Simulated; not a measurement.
The numbers below are computed, except where a source is named.
Ionisation ladder of astatine, from At XXIII to At XLIV. Each ion is in the ground configuration listed by NIST, and IE = E(next ion) - E(this ion). Level of theory: non-relativistic Kohn-Sham, LDA (Slater exchange, Perdew-Wang correlation), spin-unpolarised, spherical densities, point nucleus; relativity is left out, which matters for an element this heavy (a radial shooting solver on a logarithmic mesh with Libxc functionals).

species              configuration  IE, Delta-SCF (eV)  -e(HOMO) (eV)  HOMO  IE, NIST (eV)    kind  error (eV)
At XXIII    [Kr] 4d10 4f14 5s2 5p1              572.59         558.69    5p            630  theory       -57.4
At XXIV         [Kr] 4d10 4f14 5s2              645.94         631.61    5s            720  theory       -74.1
At XXV          [Kr] 4d10 4f14 5s1              674.46         660.26    5s            750  theory       -75.5
At XXVI             [Kr] 4d10 4f14              857.13         830.51    4f            790  theory       +67.1
At XXVII            [Kr] 4d10 4f13              911.16         883.95    4f            860  theory       +51.2
At XXVIII           [Kr] 4d10 4f12              966.33         938.55    4f            920  theory       +46.3
At XXIX             [Kr] 4d10 4f11              1022.6         994.29    4f            990  theory       +32.6
At XXX              [Kr] 4d10 4f10              1080.1         1051.2    4f           1050  theory       +30.1
At XXXI              [Kr] 4d10 4f9              1138.6         1109.1    4f           1120  theory       +18.6
At XXXII             [Kr] 4d10 4f8              1198.2         1168.2    4f           1180  theory       +18.2
At XXXIII            [Kr] 4d10 4f7              1258.9         1228.4    4f           1250  theory        +8.9
At XXXIV             [Kr] 4d10 4f6              1320.6         1289.6    4f           1320  theory        +0.6
At XXXV              [Kr] 4d10 4f5              1383.4         1351.9    4f           1380  theory        +3.4
At XXXVI             [Kr] 4d10 4f4              1447.3         1415.2    4f           1450  theory        -2.7
At XXXVII            [Kr] 4d10 4f3              1512.2         1479.6    4f           1510  theory        +2.2
At XXXVIII           [Kr] 4d10 4f2              1578.1         1544.9    4f           1590  theory       -11.9
At XXXIX             [Kr] 4d10 4f1              1645.0         1611.3    4f           1650  theory        -5.0
At XL                    [Kr] 4d10              1959.9         1928.6    4d           1948  theory       +11.9
At XLI                    [Kr] 4d9              2022.9         1991.3    4d           2007  theory       +15.9
At XLII                   [Kr] 4d8              2086.4         2054.6    4d           2071  theory       +15.4
At XLIII                  [Kr] 4d7              2150.6         2118.4    4d           2139  theory       +11.6
At XLIV                   [Kr] 4d6              2215.2         2182.8    4d           2203  theory       +12.2

Reference values: NIST Atomic Spectra Database (exp. = measured, semi-emp. = semi-empirical, theory = theoretical value adopted there). The ionisation energy per charge of the ion left behind rises most, in proportion, at At XXVI ([Kr] 4d10 4f14), from 26.978 to 32.967 eV. Relativity is left out here, which matters for elements this heavy. Spin polarisation and multiplet splitting are left out, so open shells lie too high by an amount that depends on their filling.

Beside tabulated values, note that spin-unpolarised runs miss the spin-polarisation part of the exchange energy of open shells.

Cost: 23 timed runs behind this took 0.08 to 0.13 s of wall time each (median 0.1 s), on one thread (processor not recorded).
